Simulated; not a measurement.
Species: La4+. Configuration: [Kr] 4d10 5s2 5p5.

All-electron calculation, scalar-relativistic Kohn-Sham, revPBE, spin-unpolarised, spherical densities, finite nucleus; Fermi nuclear charge, rms radius 4.855 fm. Program: a radial shooting solver on a logarithmic mesh with Libxc functionals.

Energy parts (hartree):
part                       energy
total                  -8490.0022
kinetic                 8979.9908
electron-nucleus      -20471.9390
Hartree                 3204.1795
exchange-correlation    -202.2335

Orbitals (lengths in bohr, moments of r in powers of bohr):
orbital,occ.,eigenvalue (hartree),<1/r>,<r^4>,<r>
1s,2,-1425.438,62.01,1.918e-06,0.02507
2s,2,-228.1083,14.28,0.0003186,0.1074
2p,6,-204.5866,13.55,0.0002326,0.09425
3s,2,-49.89374,5.172,0.01306,0.2851
3p,6,-42.38213,4.901,0.01366,0.2831
3d,10,-31.59425,4.647,0.01145,0.2599
4s,2,-11.18262,2.151,0.3376,0.6538
4p,6,-8.73841,1.985,0.4432,0.6924
4d,10,-5.19992,1.728,0.7470,0.7654
4f,0,-1.50717,1.206,4.574,1.066
5s,2,-2.73783,0.8733,9.392,1.515
5p,5,-2.09430,0.7658,15.49,1.706
5d,0,-1.24874,0.5828,46.04,2.209
6s,0,-1.05009,0.4065,174.3,3.193
6p,0,-0.85933,0.3588,286.3,3.612

The highest occupied level is 5p at -56.989 eV. Summed over all electrons, <r^2> = 34.10 bohr^2, which gives a Langevin (diamagnetic) susceptibility term of -27 x 10^-6 cm^3/mol. For comparison, the ionisation energy in NIST's Atomic Spectra Database is 62 eV (semi-empirical). In exact Kohn-Sham theory the highest level is minus the ionisation energy, but local and semilocal functionals leave it too shallow, through self-interaction and a potential that decays too fast; potentials with the right tail come closer. The electron density at the nucleus is 3.65e+05 e/bohr^3 (large components only). The density falls to 0.001 e/bohr^3 at r = 3.35 bohr.

Beside tabulated values, note that spin-unpolarised runs miss the spin-polarisation part of the exchange energy of open shells.

Cost: the run behind this took 0.11 s on one thread (processor not recorded).
